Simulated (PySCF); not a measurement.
Someone meant to run BHANDHLYP/6-31G run with PySCF on CHBFNO (SMILES O=C=NBF), singlet, geometry from GFN2-xTB.

The PySCF input:
```python
from pyscf import gto, scf, dft

mol = gto.M(
    atom='''
B    -0.220279   -1.058189    0.904804
F     0.984026   -1.098213    1.436016
H    -1.040322   -1.804465    1.270486
N    -0.487020   -0.114224   -0.092190
C    -0.286048    0.782207   -0.852795
O    -0.198636    1.635706   -1.619570
''',
    basis='6-31g',
    charge=0,
    spin=0,
    verbose=3,
)

mf = dft.RKS(mol)
mf.xc = '50*HF + 0.5*B88, LYP'
mf.kernel()
```

It wrote (shortened):

```
converged SCF energy = -2430.73195529561
```

Question: Diagnose this run.

Answer: Exact exchange was typed in per cent. The run ends without an error, but with the wrong result: -2430.73196 Eh against -293.21922 Eh for the correct input (-2137.51 Eh). Signs: functional in use 50*HF + 0.5*B88, LYP in place of bhandhlyp. Mend: '0.5*HF + 0.5*B88, LYP'.
```diff
 mf = dft.RKS(mol)
-mf.xc = '50*HF + 0.5*B88, LYP'
+mf.xc = 'bhandhlyp'
 mf.kernel()
```
